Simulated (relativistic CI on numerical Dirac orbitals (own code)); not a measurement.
# Line list: Electric-dipole lines, No XXVII

Method of calculation: Dirac-Coulomb-Breit CI, separate exchange-only KLI orbitals for each configuration, model QED, unscaled Slater integrals (own radial code, finite nucleus).

Configurations in the expansion (outside the closed core [Kr] 4d10): 4f¹⁴5s²5p⁶5d⁸, 4f¹⁴5s²5p⁶5d⁷5f, 4f¹⁴5s²5p⁵5d⁹, 4f¹⁴5s²5p⁶5d⁷6s, 4f¹⁴5s²5p⁶5d⁷5g, 4f¹⁴5s5p⁶5d⁹, 4f¹⁴5s²5p⁵5d⁸5f, 4f¹⁴5s²5p⁶5d⁷6p, 4f¹⁴5s²5p⁶5d⁶5f6s, 4f¹⁴5s²5p⁵5d⁸5g, 4f¹⁴5s²5p⁶5d⁶6s6p, 4f¹⁴5s5p⁶5d⁸5f, 4f¹⁴5s²5p⁶5d⁷6d, 4f¹⁴5s²5p⁵5d⁸6s, 4f¹⁴5s²5p⁶5d⁷6f, 4f¹⁴5s²5p⁶5d⁷7p, 4f¹⁴5s²5p⁵5d⁸6d, 4f¹³5s²5p⁶5d⁹, 4f¹⁴5p⁶5d⁹5f, 4f¹⁴5s²5p⁶5d⁶6s², 4f¹⁴5s²5p⁶5d⁵5f6s², 4f¹⁴5s²5p⁶5d⁵5g6s², 4f¹⁴5s²5p⁵5d⁶5f6s², 4f¹⁴5p⁶5d¹⁰, 4f¹⁴5p⁵5d¹⁰5f, 4f¹⁴5p⁶5d⁹6s, 4f¹⁴5p⁵5d¹⁰6s, 4f¹⁴5p⁵5d⁹5f6s. Double excitations out of closed p, d and f shells are left out; levels of such configurations are missing from the list, as are those of other unlisted configurations, and high levels can miss mixing partners. These lack a partner that the ground configuration has and come out too high: 4f¹⁴5s²5p⁵5d⁸5g, 4f¹⁴5s²5p⁵5d⁸6d.

```csv
λ vac (Å),Lower,Upper,A (s⁻¹),E lower (cm⁻¹),E upper (cm⁻¹)
45.348,4f¹⁴5s²5p⁶5d⁸ ³F3 [4],4f¹⁴5s²5p⁵5d⁹ ¹F°3 [350],1.62e+12,156743,2361913
45.614,4f¹⁴5s²5p⁶5d⁸ ³F3 [4],4f¹⁴5s²5p⁵5d⁹ ³P°2 [347],2.12e+12,156743,2349060
46.030,4f¹⁴5s²5p⁶5d⁸ ¹G4 [7],4f¹⁴5s²5p⁵5d⁹ ¹F°3 [350],4.31e+12,189408,2361913
46.042,4f¹⁴5s²5p⁶5d⁸ ³P2 [5],4f¹⁴5s²5p⁵5d⁹ ³P°2 [347],2.72e+12,177126,2349060
46.224,4f¹⁴5s²5p⁶5d⁸ ³P1 [6],4f¹⁴5s²5p⁵5d⁹ ³P°2 [347],2.35e+12,185686,2349060
47.176,4f¹⁴5s²5p⁶5d⁸ ³F2 [8],4f¹⁴5s²5p⁵5d⁹ ³F°2 [369],4.28e+12,330339,2450068
49.060,4f¹⁴5s²5p⁶5d⁸ ³F4 [1],4f¹⁴5s²5p⁶5d⁷6p ³F°4 [299],1.16e+12,0,2038321
53.834,4f¹⁴5s²5p⁶5d⁸ ¹D2 [2],4f¹⁴5s²5p⁶5d⁷6p ³F°2 [278],1.36e+12,19712,1877270
53.852,4f¹⁴5s²5p⁶5d⁸ ³F4 [1],4f¹⁴5s²5p⁶5d⁷6p ³G°5 [268],1.86e+12,0,1856953
53.868,4f¹⁴5s²5p⁶5d⁸ ¹D2 [2],4f¹⁴5s²5p⁶5d⁷6p ¹F°3 [276],1.47e+12,19712,1876113
54.069,4f¹⁴5s²5p⁶5d⁸ ³F3 [4],4f¹⁴5s²5p⁶5d⁷6p ³D°2 [289],1.56e+12,156743,2006229
54.086,4f¹⁴5s²5p⁶5d⁸ ³P2 [5],4f¹⁴5s²5p⁶5d⁷6p ³F°3 [295],1.22e+12,177126,2026022
54.101,4f¹⁴5s²5p⁶5d⁸ ³F4 [1],4f¹⁴5s²5p⁶5d⁷6p ³D°3 [266],1.24e+12,0,1848406
54.416,4f¹⁴5s²5p⁶5d⁸ ¹G4 [7],4f¹⁴5s²5p⁶5d⁷6p ¹G°4 [297],2.10e+12,189408,2027106
54.535,4f¹⁴5s²5p⁶5d⁸ ³F4 [1],4f¹⁴5s²5p⁶5d⁷6p ³H°4 [259],1.19e+12,0,1833670
58.489,4f¹⁴5s²5p⁶5d⁸ ³F4 [1],4f¹⁴5s²5p⁶5d⁷5f ¹F°3 [232],7.19e+11,0,1709736
58.654,4f¹⁴5s²5p⁶5d⁸ ³F3 [4],4f¹⁴5s²5p⁶5d⁷5f ¹G°4 [272],9.53e+11,156743,1861660
58.754,4f¹⁴5s²5p⁶5d⁸ ³F3 [4],4f¹⁴5s²5p⁶5d⁷5f ³D°3 [270],1.30e+12,156743,1858767
58.783,4f¹⁴5s²5p⁶5d⁸ ³F3 [4],4f¹⁴5s²5p⁶5d⁷5f ¹G°4 [269],1.37e+12,156743,1857907
58.930,4f¹⁴5s²5p⁶5d⁸ ¹G4 [7],4f¹⁴5s²5p⁶5d⁷5f ¹H°5 [280],6.98e+12,189408,1886349
59.016,4f¹⁴5s²5p⁶5d⁸ ¹D2 [2],4f¹⁴5s²5p⁶5d⁷5f ¹F°3 [234],1.01e+12,19712,1714178
59.040,4f¹⁴5s²5p⁶5d⁸ ³F4 [1],4f¹⁴5s²5p⁶5d⁷5f ¹H°5 [219],5.30e+11,0,1693764
59.090,4f¹⁴5s²5p⁶5d⁸ ¹D2 [2],4f¹⁴5s²5p⁶5d⁷5f ³P°2 [233],5.21e+12,19712,1712035
59.100,4f¹⁴5s²5p⁶5d⁸ ³F4 [1],4f¹⁴5s²5p⁶5d⁷5f ³G°5 [217],5.35e+12,0,1692051
59.136,4f¹⁴5s²5p⁶5d⁸ ³P1 [6],4f¹⁴5s²5p⁶5d⁷5f ³P°1 [277],4.47e+12,185686,1876714
59.161,4f¹⁴5s²5p⁶5d⁸ ³P2 [5],4f¹⁴5s²5p⁶5d⁷5f ³D°2 [275],3.52e+12,177126,1867436
59.171,4f¹⁴5s²5p⁶5d⁸ ¹D2 [2],4f¹⁴5s²5p⁶5d⁷5f ¹F°3 [232],4.49e+12,19712,1709736
59.336,4f¹⁴5s²5p⁶5d⁸ ³P0 [3],4f¹⁴5s²5p⁶5d⁷5f ¹P°1 [242],5.81e+12,67948,1753262
59.348,4f¹⁴5s²5p⁶5d⁸ ³P2 [5],4f¹⁴5s²5p⁶5d⁷6p ³G°3 [273],1.60e+12,177126,1862091
59.388,4f¹⁴5s²5p⁶5d⁸ ³F4 [1],4f¹⁴5s²5p⁶5d⁷5f ³F°4 [213],3.53e+12,0,1683846
59.445,4f¹⁴5s²5p⁶5d⁸ ³F3 [4],4f¹⁴5s²5p⁶5d⁷5f ³F°3 [261],2.13e+12,156743,1838980
59.445,4f¹⁴5s²5p⁶5d⁸ ³F4 [1],4f¹⁴5s²5p⁶5d⁷5f ³D°3 [212],4.08e+12,0,1682217
59.452,4f¹⁴5s²5p⁶5d⁸ ³F4 [1],4f¹⁴5s²5p⁶5d⁷5f ³F°4 [211],2.01e+12,0,1682025
59.462,4f¹⁴5s²5p⁶5d⁸ ³P1 [6],4f¹⁴5s²5p⁶5d⁷5f ³D°2 [275],2.37e+12,185686,1867436
59.466,4f¹⁴5s²5p⁶5d⁸ ³P2 [5],4f¹⁴5s²5p⁶5d⁷5f ³D°3 [270],3.39e+12,177126,1858767
59.490,4f¹⁴5s²5p⁶5d⁸ ³F2 [8],4f¹⁴5s²5p⁶5d⁷5f ³G°3 [291],6.71e+12,330339,2011305
59.538,4f¹⁴5s²5p⁶5d⁸ ³F3 [4],4f¹⁴5s²5p⁶5d⁷5f ³G°4 [260],3.99e+12,156743,1836340
59.553,4f¹⁴5s²5p⁶5d⁸ ¹D2 [2],4f¹⁴5s²5p⁶5d⁷5f ¹P°1 [226],5.20e+12,19712,1698896
59.695,4f¹⁴5s²5p⁶5d⁸ ³F3 [4],4f¹⁴5s²5p⁶5d⁷5f ³D°2 [257],1.93e+12,156743,1831915
59.800,4f¹⁴5s²5p⁶5d⁸ ¹G4 [7],4f¹⁴5s²5p⁶5d⁷5f ¹G°4 [272],1.58e+12,189408,1861660
59.934,4f¹⁴5s²5p⁶5d⁸ ¹G4 [7],4f¹⁴5s²5p⁶5d⁷5f ¹G°4 [269],2.25e+12,189408,1857907
60.622,4f¹⁴5s²5p⁶5d⁸ ¹G4 [7],4f¹⁴5s²5p⁶5d⁷5f ³F°3 [261],1.80e+12,189408,1838980
60.719,4f¹⁴5s²5p⁶5d⁸ ¹G4 [7],4f¹⁴5s²5p⁶5d⁷5f ³G°4 [260],1.22e+12,189408,1836340
61.333,4f¹⁴5s²5p⁶5d⁸ ¹S0 [9],4f¹⁴5s²5p⁶5d⁷5f ¹P°1 [292],4.16e+12,388340,2018773
63.218,4f¹⁴5s²5p⁶5d⁸ ³F2 [8],4f¹⁴5s²5p⁶5d⁷5f ³F°2 [282],2.58e+12,330339,1912160
```

Terms are leading LS components. Brackets give the number of a level in order of energy, since labels repeat. The list gives strong lines, with weight on those to low levels, without lines whose two gauges differ by over a factor of 2.5, among the lowest 400 of 6996 levels, so that lines to higher ones, which can be the strongest, are missing. Levels whose partners in the same complex of configurations lie outside the list can be far off, and so can their lines. Rates are taken at the computed energies, electric ones in the length gauge.

At this charge energies of transitions that change n are usually good to better than 1 %, and those within a shell (Δn = 0) to a few per cent. Terms inside the open d or f shell come out 10 to 20 % too wide with unscaled integrals.

(1) From the table, what is the radiative lifetime of 4f¹⁴5s²5p⁵5d⁹ ³P°2?

Answers

(1) The listed rates from this level add up to about 7.19e+12 s⁻¹, 100 % of its decay; with all channels τ = 1.38e-13 s.

LS names give the leading component of a level, which can be under half, so a name can repeat, a term be missing and a line seem to break the LS rules.

Run time: the run behind this needed 10 s of wall time on one thread of Arm Neoverse V1. The host was shared with other jobs, which can slow a run.
